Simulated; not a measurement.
`CO[SiH2][SiH2]O` + `F[CH2][ZnH]` → `O[SiH2][SiH2][ZnH]` + `COCF`  (formal exchange of groups at the Si–O bond)

Isolated molecules relaxed with PBE0-D4/def2-TZVP; ΔE leaves out vibrations. CBS: MP2 limit from def2 TZ/QZ plus the TZ coupled-cluster correction, frozen cores. DFT in def2-TZVPP. Scalar relativity is left out up to krypton. Each species was taken in one conformer, which may not be the lowest.

`CO[SiH2][SiH2]O`:

```xyz
13

C    -2.196    1.331    0.339
O    -1.074    0.523    0.612
Si    0.088    0.208   -0.514
Si    1.706   -1.133    0.535
O     2.820   -1.685   -0.561
H    -2.791    1.412    1.250
H    -1.898    2.339    0.027
H    -2.821    0.893   -0.448
H    -0.503   -0.500   -1.695
H     0.660    1.483   -1.043
H     1.024   -2.262    1.232
H     2.483   -0.358    1.533
H     2.502   -2.250   -1.266
```

`F[CH2][ZnH]`:

```xyz
6

F    -0.408    0.623   -1.542
C    -0.638    0.055   -0.280
Zn    1.086   -0.169    0.650
H    -1.161   -0.894   -0.439
H    -1.326    0.717    0.255
H     2.447   -0.333    1.356
```

`O[SiH2][SiH2][ZnH]`:

Cartesian coordinates in Å:
```
O -0.406 -0.944 -2.011
Si -0.304 -1.349 -0.408
Si -0.440 0.510 1.015
Zn 1.148 2.213 0.538
H 0.318 -0.444 -2.390
H -1.426 -2.294 -0.183
H 0.979 -2.061 -0.123
H -1.828 1.059 0.956
H -0.238 -0.003 2.405
H 2.197 3.313 0.202
```

`COCF`:

Z-matrix (Å, degrees):
```
C
O 1 1.414
H 1 1.097 2 110.8
H 1 1.089 2 107.0 3 118.9
H 1 1.093 2 111.3 3 -121.6
C 2 1.362 1 114.0 3 55.1
F 6 1.383 2 111.4 1 70.0
H 6 1.099 2 112.1 1 -48.8
H 6 1.091 2 107.6 1 -172.1
```

**Question.** Is it downhill or uphill in electronic energy at CCSD(T)/CBS, and by how much? (Best estimate.)

**Answer.** The program gave: Uphill: ΔE = +42.6 kJ/mol.

**Question.** What do these levels give: PBE-D4, HF/def2-TZVPP, MP2/def2-TZVPP, HF/def2-QZVPP, HF/CBS(def2), MP2/CBS(def2)? (An estimate is asked.)

**Answer.** The calculation gave: PBE-D4 22.7, HF/def2-TZVPP 43.4, MP2/def2-TZVPP 47.4, HF/def2-QZVPP 46.4, HF/CBS(def2) 46.8, MP2/CBS(def2) 51.6 kJ/mol.

Largest T1 diagnostic among the species: 0.014.

Wall-clock times of runs on species here (6 to 13 atoms): PBE0-D4/def2-TZVPP single point (4 runs), 1.4 to 7 s each on 2 to 4 threads, plus one NVIDIA H100 GPU for one of the runs; MP2/def2-QZVPP single point (2 runs), 3.7 to 9.5 s each on 2 to 4 threads, plus one NVIDIA H100 GPU for one of the runs; PBE0-D4/def2-TZVP relaxation (4 runs), 11 to 51 s each on 2 to 4 threads, plus one NVIDIA H100 GPU for one of the runs; PBE0-D4/def2-TZVP vibrational analysis (3 runs), 52 s to 3 min each on 2 to 4 threads. They ran on various AMD EPYC, Arm Neoverse and Intel Xeon processors. The hosts and some GPUs were shared with other jobs. The program was a development build.
